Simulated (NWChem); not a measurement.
# InH3SF2; SMILES of its parts S.[F][InH][F]

```xyz
7

In    -0.2566     0.5935     0.0000
H     -1.7122     1.4876     0.0000
F      0.9572     0.2857     1.5707
F      0.9572     0.2857    -1.5707
S     -0.1257    -2.1774     0.0000
H      0.7076    -1.6879     0.9838
H      0.7076    -1.6879    -0.9838
```
Atoms are numbered in this order, from 1.

Computed with NWChem. Geometry: optimised at PBE-D3(BJ)/def2-SVP. def2 effective core potentials on In; no spin-orbit coupling. Static field.

```csv
level,isotropic polarisability (bohr³),anisotropy (bohr³)
PBE/def2-SVPD,62.9,22.2
B3LYP/def2-SVPD,59.8,20.4
Hartree-Fock/def2-SVPD,51.4,14.4
```
